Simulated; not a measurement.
Reactions of CH7BClNSi, SMILES `BN(C)[SiH2]Cl`.

Gas-phase electronic energies from the program, PBE0-D4/def2-TZVP geometries. CCSD(T)/CBS is the MP2 limit (def2-TZVPP, def2-QZVPP) plus CCSD(T) − MP2 in def2-TZVPP, frozen cores. This one scheme is used for every species. Functionals use def2-TZVPP. def2 core potentials past Kr. For Ge, In, Se, Zr outer-core shells are correlated without core-valence functions, which leaves a few kJ/mol of doubt a bond. Scalar relativity is left out up to krypton. One conformer a species, not always the lowest.

```json
{"reaction": "`BN(C)[SiH2]Cl` + `N#C[SiH3]` → `N#C[SiH2]Cl` + `BN(C)[SiH3]`", "CCSD(T)/CBS(def2) (kJ/mol)": "21"}
{"reaction": "`BN(C)[SiH2]Cl` + `CS[SiH](F)S` → `BN(C)[SiH2]S` + `CS[SiH](F)Cl`", "CCSD(T)/CBS(def2) (kJ/mol)": "?"}
{"reaction": "`BN(C)[SiH2]Cl` + `Cl[SiH2][SeH]` → `B[Se][SiH2]Cl` + `CN[SiH2]Cl`", "CCSD(T)/CBS(def2) (kJ/mol)": "46"}
{"reaction": "`BN(C)[SiH2]Cl` + `C[SiH2][GeH3]` → `BN(C)[SiH3]` + `C[SiH](Cl)[GeH3]`", "CCSD(T)/CBS(def2) (kJ/mol)": "8"}
{"reaction": "`BN(C)[SiH2]Cl` + `F[CH2][InH][SiH3]` → `[BH2][InH][CH2]F` + `CN([SiH3])[SiH2]Cl`", "CCSD(T)/CBS(def2) (kJ/mol)": "?"}
{"reaction": "`BN(C)[SiH2]Cl` + `C[SiH2][NH][GeH3]` → `Cl[SiH2][NH][GeH3]` + `BN(C)[SiH2]C`", "CCSD(T)/CBS(def2) (kJ/mol)": "-8"}
{"reaction": "`BN(C)[SiH2]Cl` + `[OH][Zr]([OH])([OH])[SH]` → `C[O][Zr]([OH])([OH])[SH]` + `BN[SiH2]Cl`", "CCSD(T)/CBS(def2) (kJ/mol)": "14"}
{"reaction": "`BN(C)[SiH2]Cl` + `N[Si](F)(F)Cl` → `F[Si](F)(Cl)N[SiH2]Cl` + `BNC`", "CCSD(T)/CBS(def2) (kJ/mol)": "?"}
{"reaction": "`BN(C)[SiH2]Cl` + `C[SiH](N)Cl` → `BN[SiH](C)Cl` + `CN[SiH2]Cl`", "CCSD(T)/CBS(def2) (kJ/mol)": "5"}
{"reaction": "`BN(C)[SiH2]Cl` + `N[CH2][GeH3]` → `Cl[SiH2][GeH3]` + `BN(C)CN`", "CCSD(T)/CBS(def2) (kJ/mol)": "56"}
```

Question: Fill in the missing values. (Best estimate.)

Answer: Computed: `BN(C)[SiH2]Cl` + `CS[SiH](F)S` → `BN(C)[SiH2]S` + `CS[SiH](F)Cl`: +10.1 kJ/mol; `BN(C)[SiH2]Cl` + `F[CH2][InH][SiH3]` → `[BH2][InH][CH2]F` + `CN([SiH3])[SiH2]Cl`: +126.9 kJ/mol; `BN(C)[SiH2]Cl` + `N[Si](F)(F)Cl` → `F[Si](F)(Cl)N[SiH2]Cl` + `BNC`: -16.6 kJ/mol.

Largest T1 diagnostic: 0.017, for `[OH][Zr]([OH])([OH])[SH]`.

Wall-clock times of runs on species here (6 to 15 atoms): PBE0-D4/def2-TZVPP single point (29 runs), 0.65 to 12 s each on 2 to 4 threads, plus one NVIDIA H100 GPU for one of the runs; PBE0-D4/def2-TZVP vibrational analysis (22 runs), 17 s to 3.8 min each on 2 to 4 threads, plus one NVIDIA H100 GPU for 3 of the runs. They ran on various AMD EPYC, Arm Neoverse and Intel Xeon processors (where recorded). Some hosts and some GPUs were shared, and the program was a development build.
